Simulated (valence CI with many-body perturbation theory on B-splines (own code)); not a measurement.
**E1 transitions of Lv CIII**

Calculated by relativistic CI+MBPT: four valence electrons over a frozen Dirac-Fock core [Ne], a basis of 11 s, 11 p, 9 d, 7 f, 5 g, 2 h, 1 i functions for each j, with the one-electron correlation potential Σ1, the two-electron term Σ2, the three-electron term Σ3, Breit, model QED; selected CI, second order for the rest (own B-spline code, finite nucleus).

The last digits are not significant, and no measured levels were compared; by estimate large intervals hold to a few tenths of a per cent, small ones and those within an open d or f shell to about a per cent. The start configuration was taken from a lighter ion of the sequence.

Lines 101 to 150 of 243 in falling wavelength, among levels below 73178 × 10³ cm⁻¹, chosen from the strongest by gf and those to the six lowest levels. Wavelengths and rates use the calculated energies. Electric multipoles are in the length gauge, E1 and E2 with the static RPA response of the core. Weak lines are less certain than strong ones. Lines between different terms over intervals too small for the method are left out, as are lines whose strength nearly cancels. The highest levels of a list are the least certain.

Levels are named by their leading jj configuration (3d3/2^4 stands for four electrons in 3d with j = 3/2), which in mixed levels can hold well under half, so a name can repeat and another be missing. Letters in brackets count levels of one name in rising energy.

| λ vac (Å) | Upper | Lower | A (s⁻¹) | S (a.u.) |
| --- | --- | --- | --- | --- |
| 3.079 | (3s 3p1/2 3p3/2 3d5/2) J=3 [c] | (3s^2 3p1/2 3d5/2) J=3 | 7.75e+12 | 7.81e-04 |
| 3.078 | (3s 3p1/2 3p3/2 3d5/2) J=4 [c] | (3s^2 3p1/2 3d5/2) J=3 | 9.27e+13 | 1.20e-02 |
| 3.077 | (3p1/2^2 3p3/2^2) J=2 | (3s 3p1/2^2 3p3/2) J=1 | 6.86e+13 | 4.93e-03 |
| 3.075 | (3s 3p1/2 3p3/2 3d3/2) J=1 [a] | (3s 3p1/2^2 3p3/2) J=2 | 3.48e+12 | 1.50e-04 |
| 3.075 | (3s 3p1/2 3p3/2^2) J=0 | (3s^2 3p1/2 3p3/2) J=1 | 6.18e+13 | 8.87e-04 |
| 3.075 | (3s 3p1/2 3p3/2 3d5/2) J=3 [c] | (3s^2 3p1/2 3d5/2) J=2 | 1.49e+14 | 1.50e-02 |
| 3.075 | (3s 3p1/2 3p3/2 3d3/2) J=1 [d] | (3s^2 3p1/2 3d3/2) J=1 | 5.62e+13 | 2.42e-03 |
| 3.069 | (3s 3p1/2 3p3/2 3d5/2) J=1 [b] | (3s^2 3p1/2 3d5/2) J=2 | 6.99e+13 | 2.99e-03 |
| 3.069 | (3s 3p1/2 3p3/2 3d3/2) J=2 [b] | (3s^2 3p1/2 3d3/2) J=2 | 8.82e+13 | 6.29e-03 |
| 3.069 | (3s 3p1/2 3p3/2 3d3/2) J=0 [b] | (3s^2 3p1/2 3d3/2) J=1 | 1.02e+14 | 1.46e-03 |
| 3.068 | (3s 3p1/2 3p3/2 3d3/2) J=3 [a] | (3s 3p1/2^2 3p3/2) J=2 | 3.86e+12 | 3.85e-04 |
| 3.067 | (3s 3p1/2^2 3p3/2) J=1 | (3s^2 3p1/2^2) J=0 | 5.72e+13 | 2.44e-03 |
| 3.067 | (3s 3p1/2 3p3/2^2) J=2 [b] | (3s^2 3p1/2 3p3/2) J=2 | 1.18e+14 | 8.40e-03 |
| 3.066 | (3p1/2^2 3p3/2 3d3/2) J=3 | (3s 3p1/2^2 3d3/2) J=2 | 2.79e+13 | 2.78e-03 |
| 3.062 | (3s 3p1/2 3p3/2^2) J=1 [a] | (3s^2 3p1/2 3p3/2) J=2 | 1.32e+10 | 5.63e-07 |
| 3.062 | (3p1/2^2 3p3/2 3d3/2) J=1 | (3s 3p1/2^2 3d3/2) J=2 | 2.89e+13 | 1.23e-03 |
| 3.060 | (3p1/2^2 3p3/2 3d3/2) J=0 | (3s 3p1/2^2 3d3/2) J=1 | 3.46e+13 | 4.89e-04 |
| 3.057 | (3s 3p1/2 3p3/2^2) J=2 [b] | (3s^2 3p1/2 3p3/2) J=1 | 7.37e+12 | 5.19e-04 |
| 3.056 | (3s 3p1/2 3p3/2 3d3/2) J=2 [b] | (3s 3p1/2^2 3p3/2) J=1 | 1.17e+13 | 8.26e-04 |
| 3.056 | (3s 3p1/2 3p3/2 3d5/2) J=2 [c] | (3s^2 3p1/2 3d5/2) J=3 | 9.14e+12 | 6.44e-04 |
| 3.056 | (3s 3p1/2 3p3/2 3d3/2) J=3 [b] | (3s^2 3p1/2 3d3/2) J=2 | 1.59e+14 | 1.57e-02 |
| 3.056 | (3p1/2^2 3p3/2^2) J=0 | (3s 3p1/2^2 3p3/2) J=1 | 1.06e+14 | 1.50e-03 |
| 3.055 | (3s 3p1/2 3p3/2 3d5/2) J=3 [d] | (3s^2 3p1/2 3d5/2) J=3 | 9.71e+13 | 9.56e-03 |
| 3.053 | (3s 3p1/2 3d3/2^2) J=2 [a] | (3s 3p1/2^2 3d3/2) J=1 | 1.12e+14 | 7.86e-03 |
| 3.053 | (3s 3p1/2 3p3/2^2) J=1 [a] | (3s^2 3p1/2 3p3/2) J=1 | 9.40e+13 | 3.96e-03 |
| 3.052 | (3s 3p1/2 3p3/2 3d5/2) J=2 [c] | (3s^2 3p1/2 3d5/2) J=2 | 4.01e+13 | 2.81e-03 |
| 3.051 | (3s 3p1/2 3p3/2 3d5/2) J=1 [c] | (3s^2 3p1/2 3d5/2) J=2 | 2.60e+13 | 1.09e-03 |
| 3.051 | (3s 3p1/2 3p3/2 3d5/2) J=3 [d] | (3s^2 3p1/2 3d5/2) J=2 | 7.10e+13 | 6.96e-03 |
| 3.050 | (3p1/2^2 3p3/2 3d3/2) J=1 | (3s 3p1/2^2 3d3/2) J=1 | 4.25e+13 | 1.78e-03 |
| 3.048 | (3s 3p1/2 3p3/2 3d3/2) J=1 [b] | (3s^2 3p1/2 3d3/2) J=2 | 1.98e+14 | 8.28e-03 |
| 3.047 | (3p1/2^2 3p3/2^2) J=2 | (3s 3p1/2^2 3p3/2) J=2 | 1.93e+13 | 1.35e-03 |
| 3.045 | (3s 3p1/2 3p3/2 3d3/2) J=3 [c] | (3s^2 3p1/2 3d3/2) J=2 | 1.27e+14 | 1.24e-02 |
| 3.044 | (3s 3p1/2 3p3/2^2) J=1 [b] | (3s^2 3p1/2 3p3/2) J=2 | 2.66e+14 | 1.11e-02 |
| 3.043 | (3s 3p1/2 3p3/2 3d3/2) J=1 [c] | (3s^2 3p1/2 3d3/2) J=2 | 1.04e+14 | 4.36e-03 |
| 3.043 | (3s 3p1/2 3d3/2^2) J=3 | (3s 3p1/2^2 3d3/2) J=2 | 2.45e+14 | 2.38e-02 |
| 3.042 | (3s 3p1/2 3p3/2 3d5/2) J=2 [d] | (3s^2 3p1/2 3d5/2) J=3 | 2.13e+14 | 1.48e-02 |
| 3.038 | (3s 3p1/2 3p3/2 3d5/2) J=2 [d] | (3s^2 3p1/2 3d5/2) J=2 | 5.67e+13 | 3.93e-03 |
| 3.037 | (3s 3p1/2 3p3/2 3d3/2) J=2 [c] | (3s^2 3p1/2 3d3/2) J=2 | 4.69e+13 | 3.24e-03 |
| 3.035 | (3s 3p1/2 3p3/2 3d3/2) J=1 [b] | (3s 3p1/2^2 3p3/2) J=1 | 1.09e+13 | 4.52e-04 |
| 3.035 | (3s 3p1/2 3p3/2^2) J=1 [b] | (3s^2 3p1/2 3p3/2) J=1 | 6.66e+13 | 2.76e-03 |
| 3.031 | (3s 3p1/2 3p3/2 3d3/2) J=1 [c] | (3s 3p1/2^2 3p3/2) J=1 | 9.94e+11 | 4.10e-05 |
| 3.027 | (3s 3p1/2 3p3/2 3d3/2) J=2 [b] | (3s 3p1/2^2 3p3/2) J=2 | 2.06e+13 | 1.41e-03 |
| 3.025 | (3s 3p1/2 3p3/2 3d3/2) J=2 [c] | (3s 3p1/2^2 3p3/2) J=1 | 1.02e+13 | 6.93e-04 |
| 3.022 | (3s^2 3d3/2^2) J=2 | (3s^2 3p1/2 3d3/2) J=1 | 5.36e+14 | 3.65e-02 |
| 3.014 | (3s 3p1/2 3p3/2 3d3/2) J=3 [b] | (3s 3p1/2^2 3p3/2) J=2 | 1.08e+14 | 1.02e-02 |
| 3.008 | (3s^2 3p3/2 3d3/2) J=3 | (3s^2 3p1/2 3p3/2) J=2 | 2.20e+14 | 2.07e-02 |
| 3.007 | (3s 3p1/2 3p3/2 3d3/2) J=2 [d] | (3s^2 3p1/2 3d3/2) J=2 | 1.28e+14 | 8.59e-03 |
| 3.006 | (3s 3p1/2 3p3/2 3d3/2) J=1 [b] | (3s 3p1/2^2 3p3/2) J=2 | 8.44e+13 | 3.39e-03 |
| 3.003 | (3s 3p1/2 3p3/2 3d3/2) J=3 [c] | (3s 3p1/2^2 3p3/2) J=2 | 1.30e+14 | 1.22e-02 |
| 3.002 | (3s 3p1/2 3p3/2 3d3/2) J=1 [d] | (3s^2 3p1/2 3d3/2) J=2 | 2.76e+12 | 1.11e-04 |

Time and hardware: the run behind this needed 3.8 min on one thread of Arm Neoverse V1. The host was shared with other jobs, which can slow a run.
